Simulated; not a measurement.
`[F][InH][CH2]I` + `N#CO` → `N#C[O][InH][F]` + `CI`  (ligand exchange at the In–C bond)

Gas-phase electronic energies from the program, PBE0-D4/def2-TZVP geometries. CCSD(T)/CBS adds triple-zeta CCSD(T) − MP2 to the extrapolated MP2 energy (def2 sets, frozen cores). This one scheme is used for every species. Functionals use def2-TZVPP. def2 core potentials past Kr. For I, In outer-core shells are correlated without core-valence functions, which leaves a few kJ/mol of doubt a bond. One conformer a species, not always the lowest.

```csv
level,ΔE (eV)
PBE,-0.79
CCSD/def2-SVP,-0.90
HF/def2-TZVPP,-1.05
SCS-MP2/def2-QZVPP,-0.81
```

**Question.** What does CCSD(T)/CBS give? (An estimate is asked.)

**Answer.** The calculation gave: -0.76 eV. The listed levels differ from it by -0.03, -0.14, -0.29, -0.05 eV.

Largest T1 diagnostic among the species: 0.017.

Leaving LDA and LC-ωPBE aside and taking each functional with its dispersion term where it has one, the values, not all of them listed here, spread over 0.14 eV, from B97M-V to HSE06-D4. LDA lies +0.12 eV from PBE without D4. The D4 term adds +0.03 eV with B3LYP and +0.02 eV with PBE0; it sums over pairs of atoms, weighted by their polarisabilities, and B3LYP, whose exchange is more repulsive, gets the larger term.

B3LYP here is the variant with VWN-RPA as its local correlation; programs differ in this.

CCSD(T)/CBS has its own doubt, a few kJ/mol and more with outer-core shells, so smaller differences from it don't rank the levels.

Wall-clock times of runs on species here (4 to 7 atoms): LC-wPBE/def2-TZVPP single point (4 runs), 0.7 to 4.7 s each; B97M-V/def2-TZVPP single point (4 runs), 2.4 to 17 s each; PBE0-D4/def2-TZVP relaxation (4 runs), 3.8 s to 2 min each; CCSD(T)/def2-TZVPP single point (4 runs), 5.5 s to 6.2 min each. They ran on 2 to 4 threads of AMD EPYC 7R13 or Arm Neoverse V1. The hosts were shared, so the times are rough. The program was a development build.
